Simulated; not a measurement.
The numbers below are computed, except where a source is named.
Species: Lr+. Configuration: [Rn] 5f14 7s1 7p1 (not the ground configuration).

Code: a radial shooting solver on a logarithmic mesh with Libxc functionals. Model: scalar-relativistic Kohn-Sham, LDA (Slater exchange, Perdew-Wang correlation), spin-unpolarised, spherical densities, point nucleus.

Energy parts (eV):
total: -1021264.86
kinetic: 1279154.81
electron-nucleus: -2657383.31
Hartree: 372329.53
exchange-correlation: -15365.89

Orbitals (lengths in bohr, moments of r in powers of bohr; <r^-3> diverges for s and p1/2; r(90%) holds 90 % of the orbital's charge):
orbital  occ.  eigenvalue (eV)  r(90%)      <r^2>  <r^-3>
1s          2        -154248.4  0.0214  0.0001857       -
2s          2        -30188.93  0.0752   0.002734       -
2p          6        -23831.99  0.0761   0.002642   78210
3s          2        -7891.509   0.182    0.01762       -
3p          6        -6173.632   0.197    0.02001   19850
3d         10        -4956.892   0.186    0.01686    1955
4s          2        -2143.553   0.379    0.07954       -
4p          6        -1586.347   0.421    0.09672    5537
4d         10        -1122.940   0.444     0.1044   507.4
4f         14        -663.0699   0.443    0.09729   117.9
5s          2        -509.9695   0.752     0.3187       -
5p          6        -329.2205   0.866     0.4180    1476
5d         10        -167.9803    1.02     0.5597   114.4
5f         14         -21.8647    1.57      1.190   14.79
6s          2         -81.4111    1.66      1.527       -
6p          6         -39.9638    2.17      2.531   220.7
7s          1         -12.9417    4.48      10.74       -
7p          1          -6.9875    6.26      20.98   21.04

The highest occupied level is 7p at -6.988 eV. Summed over all electrons, <r^2> = 78.86 bohr^2, which gives a Langevin (diamagnetic) susceptibility term of -62.5 x 10^-6 cm^3/mol.

Run on one thread of a shared host, so times are rough (Arm Neoverse N1): 0.29 s of CPU time, 0.29 s wall, 16 iterations on 2686 mesh points.
